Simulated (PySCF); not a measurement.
# Finite-field polarisability of Pb²⁺ (lead, charge +2)

[Xe] 4f14 5d10 6s2, closed-shell 1S. Computed with PySCF 2.14 in x2c-TZVPPall with one added diffuse shell each of s, p, d, f type (12s8p7d4f, 99 functions), with scalar relativity by spin-free X2C-1e. Frozen: [Xe] 4f14 5d10. Energy changes in a uniform field (μhartree):

```json
{"axis": "x", "F (au)": "0.0036", "HF": "-100.725", "MP2": "-98.707", "CCSD": "-97.509", "CCSD(T)": "-97.509"}
{"axis": "x", "F (au)": "0.0072", "HF": "-402.927", "MP2": "-394.862", "CCSD": "-390.072", "CCSD(T)": "-390.072"}
```

(1) Derive α along x at CCSD(T) from the two fields.

(2) And the mean polarisability at each level?

Answers

(1) With ΔE = −αF²/2 − γF⁴/24, α = −(16 ΔE(F) − ΔE(2F))/(6F²) = 15.05 bohr³.

(2) HF 15.54, MP2 15.23, CCSD 15.05, CCSD(T) 15.05 bohr³.
